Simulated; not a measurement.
ZnEt2 (C4H10Zn). Charge 0, multiplicity 1. Geometry PBE-D4/def2-SVP, basis def2-TZVP.

```csv
run,HOMO (eV),LUMO (eV)
A,-6.51,-0.09
B,-8.79,1.59
C,-5.42,-0.82
D,-5.36,-0.71
E,-5.61,-0.48
F,-9.17,1.78
```

LC-ωPBE has ω = 0.4 bohr⁻¹. Another isomer (singlet) lies 0.23 eV lower at PBE0-D4/def2-TZVP; other spin states weren't run for this one.

Problem. The runs used LC-ωPBE, PBE, PBE0, r2SCAN, revPBE, ωB97X-V. Estimate which is which.

Solution. A PBE0 (25 % exact exchange); B ωB97X-V (range-separated); C PBE (0 % exact exchange); D revPBE (0 % exact exchange); E r2SCAN (0 % exact exchange); F LC-ωPBE (range-separated). Exact exchange lowers occupied and raises empty levels; among semilocal functionals meta-GGAs tend to open the gap a little, and such runs are hard to tell apart. The gap grows from 4.59 eV (PBE) to 10.95 eV (LC-ωPBE).

Cost: 6 timed runs behind this (inputs of 15 atoms) needed 2 to 7.5 s of wall time each (median 3 s), on 4 threads of AMD EPYC 7B13. The hosts were shared with other jobs. The program was a development build.
